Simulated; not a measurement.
Reactions of C$_{4}$H$_{9}$Al, SMILES `CCC=[CH][AlH2]`.

Gas-phase electronic energies from the program, PBE0-D4/def2-TZVP geometries. CCSD(T)/CBS is the MP2 limit (def2-TZVPP, def2-QZVPP) plus CCSD(T) − MP2 in def2-TZVPP, frozen cores. This one scheme is used for every species. Double bonds are as drawn, so ΔE can hold a change between cis and trans. Functionals use def2-TZVPP. For As, Br, Ga, Ge outer-core shells are correlated without core-valence functions, which leaves a few kJ/mol of doubt a bond. Scalar relativity is left out up to krypton. Each species was taken in one conformer, which may not be the lowest.

```json
{"reaction": "`CC/C=[CH]/[AlH2]` + `F[SiH2]CS` → `C[SiH](F)CS` + `C/C=[CH]/[AlH2]`", "HF/CBS(def2) (eV)": "-0.49", "B2PLYP (eV)": "-0.56", "CCSD(T)/CBS(def2) (eV)": "-0.56"}
{"reaction": "`CC/C=[CH]/[AlH2]` + `[CH3][GeH]([F])[F]` → `[CH3][Ge]([F])([F])[AlH2]` + `C=CCC`", "HF/CBS(def2) (eV)": "-0.03", "B2PLYP (eV)": "-0.10", "CCSD(T)/CBS(def2) (eV)": "-0.11"}
{"reaction": "`CC/C=[CH]/[AlH2]` + `C[CH2][GeH3]` → `C[CH]([AlH2])[GeH3]` + `C=CCC`", "HF/CBS(def2) (eV)": "0.27", "B2PLYP (eV)": "0.21", "CCSD(T)/CBS(def2) (eV)": "0.15"}
{"reaction": "`CC/C=[CH]/[AlH2]` + `[SiH3][AsH2]` → `CC[AsH][SiH3]` + `C=[CH][AlH2]`", "HF/CBS(def2) (eV)": "0.18", "B2PLYP (eV)": "0.12", "CCSD(T)/CBS(def2) (eV)": "0.09"}
{"reaction": "`CC/C=[CH]/[AlH2]` + HBr → `[AlH2][Br]` + `C=CCC`", "HF/CBS(def2) (eV)": "-1.77", "B2PLYP (eV)": "-1.62", "CCSD(T)/CBS(def2) (eV)": "-1.63"}
{"reaction": "`CC/C=[CH]/[AlH2]` + H₂ → `C=CCC` + `[AlH3]`", "HF/CBS(def2) (eV)": "-0.29", "B2PLYP (eV)": "-0.07", "CCSD(T)/CBS(def2) (eV)": "-0.03"}
{"reaction": "`CC/C=[CH]/[AlH2]` + `[SiH3][SiH2][GaH2]` → `[AlH2][SiH2][SiH2][GaH2]` + `C=CCC`", "HF/CBS(def2) (eV)": "0.09", "B2PLYP (eV)": "0.01", "CCSD(T)/CBS(def2) (eV)": "-0.04"}
{"reaction": "`CC/C=[CH]/[AlH2]` + `C[S][GeH]([F])[F]` → `C[S][Ge]([CH3])([F])[F]` + `C/C=[CH]/[AlH2]`", "HF/CBS(def2) (eV)": "-0.47", "B2PLYP (eV)": "-0.54", "CCSD(T)/CBS(def2) (eV)": "-0.55"}
{"reaction": "`CC/C=[CH]/[AlH2]` + `C=CCO` → `C=CC[O][AlH2]` + `C=CCC`", "HF/CBS(def2) (eV)": "-1.39", "B2PLYP (eV)": "-1.33", "CCSD(T)/CBS(def2) (eV)": "-1.30"}
{"reaction": "`CC/C=[CH]/[AlH2]` + `O[SiH2][AlH2]` → `[AlH2][O][SiH2][AlH2]` + `C=CCC`", "HF/CBS(def2) (eV)": "-1.72", "B2PLYP (eV)": "-1.59", "CCSD(T)/CBS(def2) (eV)": "-1.55"}
```

Largest T1 diagnostic: 0.014, for `[AlH2][SiH2][SiH2][GaH2]`.

Wall-clock times of runs on species here (2 to 14 atoms): PBE0-D4/def2-TZVPP single point (24 runs), 0.05 to 6 s each on 2 to 4 threads, plus one NVIDIA H100 GPU for one of the runs; MP2/def2-QZVPP single point (19 runs), 6.5 to 39 s each on 2 to 4 threads, plus one NVIDIA H100 GPU for one of the runs; PBE0-D4/def2-TZVP relaxation (24 runs), 0.15 s to 3.2 min each on 2 to 4 threads, plus one NVIDIA H100 GPU for one of the runs; PBE0-D4/def2-TZVP vibrational analysis (20 runs), 0.15 s to 3.9 min each on 2 to 4 threads, plus one NVIDIA H100 GPU for one of the runs. They ran on various AMD EPYC and Arm Neoverse processors (where recorded). Some hosts and some GPUs were shared, and the program was a development build.
